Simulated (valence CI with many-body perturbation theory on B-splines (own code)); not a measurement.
# Bk¹⁵⁺: calculated level list

Method: configuration interaction combined with many-body perturbation theory (CI+MBPT): four valence electrons over a frozen Dirac-Fock core [Xe] 4f14 5d10, radial functions for each j: 7 s, 7 p, 7 d, 7 f, 4 g, 2 h, with the one-electron correlation potential Σ1, the two-electron term Σ2, the three-electron term Σ3, Breit, model QED; selected CI, second order for the rest, scaled by the run's own slope (own B-spline code, finite nucleus).

No measured spectrum was set against this ion. As an estimate, terms of the open shell hold to a few per cent of their energy, and close levels can change places; configurations with another count of f electrons can be misplaced by thousands of cm⁻¹. Among the levels kept, up to 290 cm⁻¹ of a level comes from second order outside the variational space, and about a tenth of that is noise between levels of different J, which matters for small intervals.

Levels 181 to 214 of 214, with energies above the lowest level, (6s^2 6p1/2^2) J=0. "Leading %" is the weight of the configuration and term that name the level; weights of strongly mixed levels are sums over their largest components and can fall short. In the jj column 3d3/2^4 stands for four electrons in 3d with j = 3/2. Lifetimes count E1, E2, E3, M1 and M2 decay at the calculated energies, and are blank where another channel may lead or the interval is too uncertain; long ones can be off by a factor of two.

| No. | Configuration | Term | J | E (cm⁻¹) | Leading % | Lifetime | Second component | g | Leading jj |
| --- | --- | --- | --- | --- | --- | --- | --- | --- | --- |
| 181 | 5f²6s6p | ⁵H° | 4 | 444130 | 28 | 624 ps | 15 % 5f²6s6p ⁵G° | 1.022 | 5f5/2^2 6s 6p3/2 (74 %) |
| 182 | 5f6s6p² | ³G° | 3 | 444260 | 38 | 31.2 ps | 29 % 5f6s6p² ³D° | 1.038 | 5f5/2 6s 6p1/2 6p3/2 (54 %) |
| 183 | 5f6s6p² | ³H° | 6 | 444850 | 41 | 580 ps | 35 % 5f6s6p² ⁵G° | 1.236 | 5f7/2 6s 6p1/2 6p3/2 (74 %) |
| 184 | 5f²6s6p | ⁵H° | 5 | 445350 | 36 | 745 ps | 18 % 5f²6s6p ⁵I° | 1.074 | 5f5/2^2 6s 6p3/2 (69 %) |
| 185 | 5f²6s6p | ⁵G° | 3 | 446820 | 38 | 324 ps | 27 % 5f²6s6p ⁵H° | 0.819 | 5f5/2^2 6s 6p3/2 (87 %) |
| 186 | 5f6s6p² | ¹G° | 4 | 448910 | 21 | 53.0 ps | 18 % 5f6s6p² ³F° | 1.060 | 5f7/2 6s 6p1/2 6p3/2 (51 %) |
| 187 | 5f²6s6p | ⁵G° | 2 | 451120 | 62 | 160 ps | 7 % 5f6s6p² ³F° | 0.539 | 5f5/2^2 6s 6p3/2 (69 %) |
| 188 | 5f²6s6p | ⁵H° | 6 | 452140 | 38 | 6.87 ns | 37 % 5f²6s6p ⁵I° | 1.147 | 5f5/2 5f7/2 6s 6p3/2 (50 %) |
| 189 | 5f6s6p² | ³F° | 2 | 453980 | 43 | 56.7 ps | 16 % 5f²6s6p ⁵G° | 0.753 | 5f5/2 6s 6p1/2 6p3/2 (37 %) |
| 190 | 5f6s6p² | ³G° | 5 | 454940 | 46 | 325 ps | 14 % 5f6s6p² ¹H° | 1.162 | 5f7/2 6s 6p1/2 6p3/2 (58 %) |
| 191 | 5f6s6p² | ³F° | 4 | 455360 | 30 | 37.8 ps | 26 % 5f6s6p² ³H° | 1.043 | 5f5/2 6s 6p1/2 6p3/2 (50 %) |
| 192 | 5f²6s6p | ⁵D° | 1 | 456260 | 50 | 85.2 ps | 26 % 5f6s6p² ³D° | 1.144 | 5f5/2^2 6s 6p3/2 (44 %) |
| 193 | 5f²6s6p | ⁵D° | 2 | 457100 | 40 | 345 ps | 26 % 5f²6s6p ⁵F° | 1.224 | 5f5/2^2 6s 6p3/2 (67 %) |
| 194 | 5f²6s6p | ⁵F° | 3 | 458830 | 29 | 101 ps | 18 % 5f6s6p² ¹F° | 1.136 | 5f5/2^2 6s 6p3/2 (39 %) |
| 195 | 5f²6s6p | ⁵D° | 0 | 459120 | 75 | 2.63 ns | 10 % 5f6s6p² ³P° |  | 5f5/2^2 6s 6p3/2 (56 %) |
| 196 | 5f6s6p² | ¹F° | 3 | 460210 | 21 | 44.6 ps | 12 % 5f6s6p² ³F° | 1.042 | 5f7/2 6s 6p1/2 6p3/2 (36 %) |
| 197 | 5f²6s6p | ⁵F° | 1 | 460300 | 22 | 55.3 ps | 18 % 5f6s6p² ³P° | 0.795 | 5f5/2^2 6s 6p3/2 (32 %) |
| 198 | 5f6s6p² | ³F° | 2 | 460580 | 29 | 17.6 ps | 28 % 5f6s6p² ³D° | 0.920 | 5f5/2 6s 6p1/2 6p3/2 (70 %) |
| 199 | 5f²6s6p | ⁵I° | 7 | 460970 | 63 | 46.1 ns | 29 % 5f²6s6p ⁵H° | 1.205 | 5f5/2 5f7/2 6s 6p3/2 (80 %) |
| 200 | 5f²6s6p | ⁵F° | 4 | 462120 | 32 | 224 ps | 18 % 5f²6s6p ⁵G° | 1.221 | 5f5/2^2 6s 6p3/2 (43 %) |
| 201 | 5f6s6p² | ³G° | 3 | 462730 | 16 | 18.8 ps | 11 % 5f²6s6p ⁵F° | 1.036 | 5f5/2 6s 6p1/2 6p3/2 (64 %) |
| 202 | 5f6s6p² | ¹D° | 2 | 464070 | 41 | 51.7 ps | 23 % 5f6s6p² ³F° | 0.856 | 5f7/2 6s 6p1/2 6p3/2 (38 %) |
| 203 | 5f²6s6p | ⁵G° | 5 | 465110 | 37 | 336 ps | 21 % 5f²6s6p ⁵F° | 1.208 | 5f5/2 5f7/2 6s 6p3/2 (90 %) |
| 204 | 5f²6s6p | ⁵G° | 6 | 467360 | 43 | 687 ps | 18 % 5f²6s6p ³H° | 1.240 | 5f5/2 5f7/2 6s 6p3/2 (65 %) |
| 205 | 5f²6s6p | ⁵G° | 4 | 467400 | 36 | 106 ps | 16 % 5f²6s6p ³H° | 1.048 | 5f5/2 5f7/2 6s 6p3/2 (69 %) |
| 206 | 5f6s6p² | ¹P° | 1 | 468970 | 38 | 40.3 ps | 26 % 5f6s6p² ³D° | 0.891 | 5f7/2 6s 6p1/2 6p3/2 (35 %) |
| 207 | 5f²6s6p | ⁵G° | 3 | 469560 | 23 | 41.1 ps | 14 % 5f²6s6p ³G° | 0.988 | 5f5/2 5f7/2 6s 6p3/2 (52 %) |
| 208 | 5f²6s6p | ³H° | 5 | 469660 | 19 | 177 ps | 14 % 5f²6s6p ¹H° | 1.088 | 5f5/2 5f7/2 6s 6p3/2 (68 %) |
| 209 | 5f6s6p² | ¹G° | 4 | 470830 | 18 | 33.4 ps | 15 % 5f6s6p² ³G° | 1.032 | 5f7/2 6s 6p1/2 6p3/2 (62 %) |
| 210 | 5f²6s6p | ⁵I° | 8 | 471100 | 96 | 15.0 μs |  | 1.244 | 5f7/2^2 6s 6p3/2 (69 %) |
| 211 | 5f²6s6p | ³G° | 3 | 471570 | 23 | 38.5 ps | 15 % 5f²6s6p ⁵G° | 1.014 | 5f5/2 5f7/2 6s 6p3/2 (40 %) |
| 212 | 5f²6s6p | ³H° | 4 | 472830 | 25 | 39.8 ps | 15 % 5f²6s6p ⁵F° | 1.063 | 5f5/2 5f7/2 6s 6p3/2 (51 %) |
| 213 | 5f²6s6p | ³I° | 6 | 473150 | 38 | 913 ps | 20 % 5f²6s6p ⁵G° | 1.123 | 5f5/2 5f7/2 6s 6p3/2 (37 %) |
| 214 | 5f²6s6p | ⁵D° | 2 | 473280 | 23 | 61.8 ps | 19 % 5f²6s6p ³D° | 1.161 | 5f5/2 5f7/2 6s 6p3/2 (60 %) |

Where two levels of one J and parity lie close, their mixing, g and order are uncertain.

The run behind this took 5.9 min (wall time) on one thread of Intel Xeon at 2.3 GHz. The host was shared with other jobs.
